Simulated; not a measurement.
Reaction (ligand exchange at the Si–O bond): `FB(F)O[SiH3]` + `CC(=O)O` → `CC(=O)O[SiH3]` + `OB(F)F`

Program: an electronic-structure code. Geometries: PBE0-D4/def2-TZVP. ΔE: electronic, gas phase. CCSD(T)/CBS is the MP2 limit (def2-TZVPP, def2-QZVPP) plus CCSD(T) − MP2 in def2-TZVPP, frozen cores. This one scheme is used for every species. Functionals use def2-TZVPP. B3LYP here is the variant with VWN-RPA as its local correlation; programs differ in this. One conformer a species, not always the lowest.

```json
{"level": "ωB97M-V", "ΔE (eV)": "0.07"}
{"level": "PBE-QIDH", "ΔE (eV)": "0.07"}
{"level": "BLYP", "ΔE (eV)": "0.11"}
{"level": "B3LYP", "ΔE (eV)": "0.11"}
{"level": "CCSD(T)/def2-SVP", "ΔE (eV)": "0.04"}
{"level": "HF/def2-TZVPP", "ΔE (eV)": "0.16"}
{"level": "CCSD/def2-TZVPP", "ΔE (eV)": "0.07"}
{"level": "HF/CBS(def2)", "ΔE (eV)": "0.16"}
```

Task: What does CCSD(T)/CBS give? (An estimate is asked.)

Result: Computed: +0.06 eV. The listed levels differ from it by 0.01, 0.01, 0.05, 0.05, -0.02, 0.10, 0.01, 0.10 eV.

Largest T1 diagnostic among the species: 0.015.

Leaving LDA and LC-ωPBE aside and taking each functional with its dispersion term where it has one, the values, not all of them listed here, spread over 0.06 eV, from revPBE-D4 to BHLYP-D4. LDA lies −0.04 eV from PBE without D4. In def2-TZVPP, CCSD(T) changes the Hartree–Fock value by −0.10 eV (the triples alone add −0.02 eV) and MP2 changes it by −0.11 eV.

CCSD(T)/CBS has its own doubt, a few kJ/mol and more with outer-core shells, so smaller differences from it don't rank the levels.

Wall-clock times of runs on species here (5 to 11 atoms): LC-wPBE/def2-TZVPP single point, 0.85 s on 4 threads; BHLYP-D4/def2-TZVPP single point (4 runs), 0.8 to 2.7 s each on 2 to 4 threads; MP2/def2-QZVPP single point (3 runs), 8.5 to 21 s each on 2 to 4 threads; CCSD(T)/def2-QZVPP single point, 68 s on 4 threads. The processor was Intel Xeon Platinum 8259CL (where recorded). Some hosts were shared, and the program was a development build.
